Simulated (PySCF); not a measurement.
Isomers of C7H6F2.

All values: PBE0/pcSseg-1 (PySCF) at GFN2-xTB geometries, gas phase, one conformer each.

Task: Rank by dipole moment, highest first.
A. `C=C(C)C#C/C(F)=C\F`
B. `[F:1][CH:2]([F:3])[c:4]1[cH:5][cH:6][cH:7][cH:8][cH:9]1` with F1–C2–C4–C5 -61° (PhCHF2)
C. `[CH:1]#[C:2][CH2:3][C:4](=[CH2:5])[CH:6]=[C:7]([F:8])[F:9]` with C2–C3–C4–C5 0°, C3–C4–C6–C7 0°
D. `[CH2:1]=[C:2]([F:3])[C:4](=[CH2:5])[C:6]#[C:7][CH2:8][F:9]` with C1–C2–C4–C5 180°

Result: B (2.45 D), D (2.02 D), A (1.23 D), C (0.91 D).

Task: Rank by HOMO–LUMO gap, lowest first.
A. `F/C=C(/F)C#CC1CC1`
B. `C(C#C/C(=C\F)F)(=C)C`
C. `[CH:1]#[C:2][CH2:3][C:4](=[CH2:5])[CH:6]=[C:7]([F:8])[F:9]` with C2–C3–C4–C5 0°, C3–C4–C6–C7 0°
D. `[F:1][CH:2]([F:3])[c:4]1[cH:5][cH:6][cH:7][cH:8][cH:9]1` with F1–C2–C4–C5 -61°
E. `[CH2:1]=[C:2]([F:3])[C:4](=[CH2:5])[C:6]#[C:7][CH2:8][F:9]` with C1–C2–C4–C5 180°

Result: B (5.06 eV), E (5.49 eV), A (5.89 eV), C (6.10 eV), D (6.91 eV).

All values together:

```csv
SMILES,μ (D),HOMO (eV),LUMO (eV),lowest IAO charge (e),highest IAO charge (e),lowest Hirshfeld charge (e),highest Hirshfeld charge (e)
C=C(C)C#C/C(F)=C\F,1.23,-6.64,-1.59,-0.418 (C),+0.228 (C),-0.108 (C),+0.067 (H)
C=C(F)C(=C)C#CCF,2.02,-7.07,-1.58,-0.362 (C),+0.296 (C),-0.120 (F),+0.089 (C)
F/C=C(/F)C#CC1CC1,1.95,-6.62,-0.74,-0.275 (C),+0.230 (C),-0.084 (F/C),+0.065 (H)
C#CCC(=C)C=C(F)F,0.91,-6.89,-0.79,-0.321 (C),+0.540 (C),-0.116 (C),+0.174 (C)
FC(F)c1ccccc1,2.45,-7.73,-0.82,-0.306 (F),+0.442 (C),-0.114 (F),+0.147 (C)
```

Conformers: `[CH2:1]=[C:2]([F:3])[C:4](=[CH2:5])[C:6]#[C:7][CH2:8][F:9]` with C1–C2–C4–C5 180°; `[CH:1]#[C:2][CH2:3][C:4](=[CH2:5])[CH:6]=[C:7]([F:8])[F:9]` with C2–C3–C4–C5 0°, C3–C4–C6–C7 0°; `[F:1][CH:2]([F:3])[c:4]1[cH:5][cH:6][cH:7][cH:8][cH:9]1` with F1–C2–C4–C5 -61°.

Time and hardware: 5 timed runs behind this (PBE0/pcSseg-1 NMR shielding; inputs of 15 atoms) took 25 to 56 s of wall time each (median 46 s), on one thread of Arm Neoverse N1 or Arm Neoverse V1 (where recorded). Some hosts were shared with other jobs.
